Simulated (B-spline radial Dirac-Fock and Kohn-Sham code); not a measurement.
These are calculated numbers from a B-spline atomic structure program; the model is Dirac-Fock energy differences between relaxed states, corrected for Breit and QED terms. Free neutral atoms.

Question: Order these X-ray lines by photon energy, lowest first.
A. Rh Kβ3
B. Pa Lβ5
C. Ac Lβ15
D. Sb Kα1
E. Sb Kα2
F. Pa Lη

Answer: F (14940.9 eV), C (15189.4 eV), B (16637.3 eV), A (22695.1 eV), E (26108.4 eV), D (26356.8 eV).
